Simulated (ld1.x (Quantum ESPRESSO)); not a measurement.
**neptunium: RRKJ pseudisation with revPBE, scalar-relativistic reference atom.**

Input for ld1.x (Quantum ESPRESSO) 7.5:

```
&input
   title='Np', zed=93., rel=1, dft='REVPBE', iswitch=3,
   config='[Rn] 5f4 6d1 7s1 7p1',
   nld=4, rlderiv=4.45, eminld=-4.0, emaxld=5.0, deld=0.02
 /
 &inputp
   pseudotype=2, tm=.false., lloc=1,
   nlcc=.true., rcore=0.70,
   file_pseudopw='Np.UPF', file_wfcaegen='ae.wfc', file_wfcncgen='nc.wfc', file_beta='beta', file_chi='chi'
 /
4
7S  1  0   1.00   0.00  3.50  3.50  0.0
6D  3  2   1.00   0.00  4.10  4.10  0.0
5F  4  3   4.00   0.00  1.55  1.55  0.0
6P  2  1   6.00   0.00  2.85  2.85  0.0
 &test
   configts(1)='5f4 6p6 6d1 7s1 7p1'
 /
```

Command:

```bash
ld1.x < Np.in > Np.out
```

Resulting log (shortened: banner, matrices, multipoles, cross overlaps and the repeated all-electron block are left out):

```
[... start of the log left out ...]
     s(5S/5S) =  1.000000  <r> =   0.6526  <r2> =    0.4758  r(max) =   0.6172
     s(5P/5P) =  1.000000  <r> =   0.7355  <r2> =    0.6068  r(max) =   0.6907
     s(4D/4D) =  1.000000  <r> =   0.3520  <r2> =    0.1425  r(max) =   0.3222
     s(6S/6S) =  1.000000  <r> =   1.4361  <r2> =    2.3029  r(max) =   1.3230
     s(5D/5D) =  1.000000  <r> =   0.8615  <r2> =    0.8426  r(max) =   0.7826
     s(4F/4F) =  1.000000  <r> =   0.3473  <r2> =    0.1411  r(max) =   0.2808
     s(6P/6P) =  1.000000  <r> =   1.7757  <r2> =    3.5477  r(max) =   1.5760
     s(5F/5F) =  1.000000  <r> =   1.4000  <r2> =    2.4478  r(max) =   1.0176
     s(6D/6D) =  1.000000  <r> =   3.0996  <r2> =   11.4915  r(max) =   2.2931
     s(7S/7S) =  1.000000  <r> =   3.9285  <r2> =   17.4346  r(max) =   3.3784
     s(7P/7P) =  1.000000  <r> =   5.7734  <r2> =   38.1238  r(max) =   4.7942

     ------------------------ End of All-electron run ------------------------

     --------------------- Generating NC pseudopotential ---------------------

      Generating local pot.: lloc=1, matching radius rcloc =   2.8500

      Computing core charge for nlcc:

       r > 0.71 : true rho core
       r < 0.71 : rho core = a sin(br)/r    a=  64.95  b=   3.19

      Integrated core pseudo-charge :  28.48
     Message from routine compute phi:
     negative determinant

      ld=  -0.035898 f2ae -0.212301 faenor  0.399256
           0        1294        1293   101.23054170707820

 %%%%%%%%%%%%%%%%%%%%%%%%%%%%%%%%%%%%%%%%%%%%%%%%%%%%%%%%%%%%%%%%%%%%%%%%%%%%%%
     Error in routine compute_chi (1):
     n is too large
 %%%%%%%%%%%%%%%%%%%%%%%%%%%%%%%%%%%%%%%%%%%%%%%%%%%%%%%%%%%%%%%%%%%%%%%%%%%%%%

     stopping ...
```

The run stopped because the Bessel-function wave could not be built (negative determinant in compute_phi), and the routine for χ then failed on it.

The run took about 0.16 s on one core of a shared server CPU.
